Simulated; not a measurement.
Results at the PBE0-D4/def2-TZVP geometry: HOMO energy (PBE/def2-TZVPP) -5.08 eV; HOMO–LUMO gap (PBE0/def2-TZVPP) 6.11 eV; LUMO energy (B3LYP/def2-TZVPP) -0.26 eV.

Each molecule was computed in one conformer, which needn't be the lowest.

Problem. Which molecule gave them?
A. `S[CH]1[CH2][GeH2]1`
B. `C=[C](S)[GeH3]`
C. `NC[SiH2]S[SiH3]`
D. `S=C[CH2][GeH3]`

Solution. A. The others give `S=C[CH2][GeH3]`: -5.16, 4.30, -2.28; `NC[SiH2]S[SiH3]`: -5.34, 6.58, -0.29; `C=[C](S)[GeH3]`: -5.58, 6.23, -0.64.

B3LYP here is the variant with VWN-RPA as its local correlation; programs differ in this.

Wall-clock time of a run on species here: PBE0-D4/def2-TZVP vibrational analysis, 2 min. It ran on 4 threads (processor not recorded). Development build of the program.
